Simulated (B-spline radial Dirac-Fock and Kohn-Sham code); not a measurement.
# Core and valence levels of V⁴⁺

System: vanadium as V⁴⁺, [Ar] 3d1, inside a Watson sphere of charge -4 and radius 3 Å (a model of the Madelung potential; inside it an electron's potential energy is raised by 19.2 eV); nuclear rms radius 3.6002 fm (A = 51).

Model: relaxed Dirac-Fock hole states (ΔSCF) with Breit and QED corrections and a finite nucleus. Program: a radial atomic solver. The model has no electron correlation. Energies are counted from the vacuum level.

All terms are in eV, carry their sign (relaxation lowers the binding energy) and add up to the binding energy; ⟨r⟩ is the mean radius of the orbital in the initial state.

```tsv
subshell	−ε (Koopmans)	relaxation	Gaunt	retardation	QED	binding energy	⟨r⟩ (bohr)
1s	5559.8	-32.75	-5.56	0.32	-2.36	5519.5	0.066
2s	696.2	-10.41	-0.32	0.00	-0.22	685.2	0.306
2p1/2	589.4	-11.82	-0.60	0.06	0.04	577.1	0.271
2p3/2	582.2	-11.68	-0.40	0.06	0.02	570.2	0.274
3s	122.1	-1.52	-0.03	0.00	-0.03	120.5	0.922
3p1/2	89.01	-1.47	-0.06	0.01	0.01	87.49	0.968
3p3/2	88.05	-1.44	-0.03	0.01	0.00	86.59	0.975
3d	46.04	-1.05	0.01	0.00	0.00	45.00	1.076
```

For the deepest level, K (1s), the Breit terms make up -0.095 % of the binding energy, QED -0.043 % and orbital relaxation -0.593 %.

Spin-orbit splittings: 2p 6.90 eV, 3p 0.91 eV.

Values without a named source are computed, but for edge energies of neutral atoms, which are taken from tables.
